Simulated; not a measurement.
`O[SiH2][SiH]1CO1` and `SS[SiH]1CO1` differ in one atom or group.

PBE0-D4/def2-TZVP geometries, multiplicity 1. Each molecule was computed in one conformer, which needn't be the lowest.

```tsv
property	`O[SiH2][SiH]1CO1`
size of the dipole moment (ωB97M-V/def2-TZVPP) / D	1.69
LUMO energy (PBE/def2-TZVPP) / eV	-1.97
size of the dipole moment (B3LYP/def2-TZVPP) / D	1.67
HOMO energy (PBE/def2-TZVPP) / eV	-6.43
HOMO energy (B3LYP/def2-TZVPP) / eV	-7.42
HOMO–LUMO gap (B3LYP/def2-TZVPP) / eV	6.07
```

Problem. What does the change do to each property? (Best estimate.)

Solution. The calculation gave: 
| property | `SS[SiH]1CO1` | shift |
| --- | --- | --- |
| size of the dipole moment (ωB97M-V/def2-TZVPP) / D | 0.78 | -0.91 |
| LUMO energy (PBE/def2-TZVPP) / eV | -2.46 | -0.49 |
| size of the dipole moment (B3LYP/def2-TZVPP) / D | 0.76 | -0.91 |
| HOMO energy (PBE/def2-TZVPP) / eV | -6.14 | 0.29 |
| HOMO energy (B3LYP/def2-TZVPP) / eV | -7.12 | 0.30 |
| HOMO–LUMO gap (B3LYP/def2-TZVPP) / eV | 5.42 | -0.65 |

With PBE0 the HOMO rises by 0.29 eV and the LUMO falls by 0.33 eV, so the gap narrows by about 0.62 eV. PBE moves the HOMO by 0.29 eV and ωB97M-V by 0.31 eV. Dipoles are sizes alone; their direction can turn.

B3LYP here is the variant with VWN-RPA as its local correlation; programs differ in this.

Positive LUMOs are unbound, so they and the gaps depend on the basis.

Wall times of runs on species here (9 to 11 atoms): PBE0-D4/def2-TZVPP single point (2 runs), 3.5 to 4.3 s each; B97M-V/def2-TZVPP single point, 12 s; wB97M-V/def2-TZVPP single point (2 runs), 13 to 15 s each; PBE0-D4/def2-TZVP relaxation (2 runs), 49 to 52 s each; PBE0-D4/def2-TZVP vibrational analysis, 2.8 min. They ran on 4 threads of Arm Neoverse V1 (where recorded). Some hosts were shared, so the times are rough. The program was a development build.
